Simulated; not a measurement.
Task: The actinium ion Ac4+, configuration [Hg] 6p5. Calculated with a radial shooting solver on a logarithmic mesh with Libxc functionals: scalar-relativistic Kohn-Sham, PBEsol, spin-polarised, spherical densities, finite nucleus; open shells are filled with parallel spins first (spin-orbit coupling, left out, can overturn this in heavy ions); Fermi nuclear charge, rms radius 5.6697 fm. Some entries of the table are withheld. Estimate them.

orbital,occ.,eigenvalue (eV),r(max) (bohr),<1/r> (bohr^-1)
1s up,1,-106990.4,0.008621,115.6
1s down,1,-106990.4,0.008621,115.6
2s up,1,-19783.27,0.05082,27.24
2s down,1,-19783.25,0.05082,27.24
2p up,3,-16631.80,0.04303,23.15
2p down,3,-16631.77,0.04303,23.15
3s up,1,-4960.150,0.1436,10.07
3s down,1,-4960.125,0.1436,10.07
3p up,3,-4077.073,0.1455,8.907
3p down,3,-4077.045,0.1455,8.907
3d up,5,-3268.582,0.1188,8.296
3d down,5,-3268.556,0.1188,8.296
4s up,1,-1258.636,0.3205,4.380
4s down,1,-1258.597,0.3205,4.380
4p up,3,-969.6055,0.3409,3.884
4p down,3,-969.5635,0.3409,3.884
4d up,5,-664.5638,0.3446,3.506
4d down,5,-664.5175,0.3446,3.506
4f up,7,-336.3036,0.3018,3.154
4f down,7,-336.2545,0.3018,3.154
5s up,1,-297.6933,0.6738,1.944
5s down,1,-297.5906,0.6738,1.944
5p up,3,-210.2704,0.7482,1.681
5p down,3,-210.1670,0.7483,1.681
5d up,5,-115.1558,(1),(2)
5d down,5,-114.9828,(3),(4)
6s up,1,-74.6032,1.453,0.8349
6s down,1,-73.8814,1.449,0.8376
6p up,3,-52.9547,1.712,0.6890
6p down,2,-52.1390,1.710,0.6890

Result: 
(1) 5d up r(max) (bohr): 0.8563
(2) 5d up <1/r> (bohr^-1): 1.375
(3) 5d down r(max) (bohr): 0.8562
(4) 5d down <1/r> (bohr^-1): 1.377

Run time: the run behind this needed 0.24 s (wall time) on one thread (processor not recorded).
